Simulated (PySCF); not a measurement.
15N chemical shifts

Calculated, not measured (PySCF 2.14): geometry: GFN2-xTB, NMR shieldings at PBE0/pcSseg-1/GIAO. One conformer, non-relativistic Hamiltonian, gas phase, equivalent nuclei averaged.

Shieldings were converted by a linear fit to measured shifts: 15N (scatter 6.3 ppm rms vs CH3NO2, solution or neat liquid). Occasional misses reach two or three times the rms, and more in compound classes unlike the fitted ones.

**Question.** Give the 15N shifts of `N#Cc1pc(F)cs1`, `C=CN(C)/N=C/C(F)(F)F`, `N#C[C@@H]1CO[C@@H](F)[C@H](F)O1`, `CO[C@@H](F)[C@]1(C#N)O[C@@H]1F`, `N#CCOCCO`, `C[C@@]1(OC(F)F)O[C@@H]1C#N`, `CNP1(=N)CCPCC1`.

**Answer.** 
```
                                                           compound                     environment  δ (ppm)
                                                      N#Cc1pc(F)cs1                nitrile nitrogen    -79.5
[CH2:1]=[CH:2][N:3]([CH3:4])/[N:5]=[CH:6]/[C:7]([F:8])([F:9])[F:10]              N5: imine nitrogen    -20.8
[CH2:1]=[CH:2][N:3]([CH3:4])/[N:5]=[CH:6]/[C:7]([F:8])([F:9])[F:10]   N3: nitrogen bonded to O or N   -234.7
                                    N#C[C@@H]1CO[C@@H](F)[C@H](F)O1                nitrile nitrogen   -104.4
                                     CO[C@@H](F)[C@]1(C#N)O[C@@H]1F                nitrile nitrogen   -104.6
                                                           N#CCOCCO                nitrile nitrogen   -105.8
                                         C[C@@]1(OC(F)F)O[C@@H]1C#N                nitrile nitrogen   -106.5
    [CH3:1][NH:2][P:3]1(=[NH:4])[CH2:5][CH2:6][PH:7][CH2:8][CH2:9]1  N2: nitrogen bonded to C, P, H   -343.2
    [CH3:1][NH:2][P:3]1(=[NH:4])[CH2:5][CH2:6][PH:7][CH2:8][CH2:9]1     N4: nitrogen bonded to P, H   -358.8
```

Run times: 7 timed runs behind this (PBE0/pcSseg-1 NMR shielding; inputs of 9 to 23 atoms) took 19 s to 3.2 min of wall time each (median 31 s), on one thread of Arm Neoverse N1 or Arm Neoverse V2 (where recorded). Some hosts were shared, so the times are rough.
